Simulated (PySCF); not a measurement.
H5NSi. Atoms are numbered in the order given.

```xyz
7

Si    -0.5756    -0.0027     0.0000
N      1.1463     0.0581     0.0000
H     -1.0586     0.6901     1.2196
H     -1.0586     0.6901    -1.2196
H     -1.1700    -1.3700     0.0000
H      1.6607    -0.1896     0.8302
H      1.6607    -0.1896    -0.8302
```
Charge 0, spin multiplicity 1.

Geometry: ωB97X-D3(BJ)/def2-TZVP.

Level of theory: HF/def2-TZVPD (PySCF).

ESP charges are fitted to the potential on shells at 1.4 to 2.0 van der Waals radii. Atomic charges (e):

```csv
atom,IAO,ESP fit,meta-Löwdin
Si1,0.98,0.70,…
N2,-0.91,-1.04,…
H3,-0.19,-0.13,…
H4,-0.19,-0.13,…
H5,-0.22,-0.18,…
H6,0.27,0.39,…
H7,0.27,0.39,…
```

Question: Some entries are withheld; supply them. (The exact figures need the calculation; the answer reports its results.)

Answer: 
- Si1, meta-Löwdin: 0.81
- N2, meta-Löwdin: -0.78
- H3, meta-Löwdin: -0.16
- H4, meta-Löwdin: -0.16
- H5, meta-Löwdin: -0.18
- H6, meta-Löwdin: 0.23
- H7, meta-Löwdin: 0.23
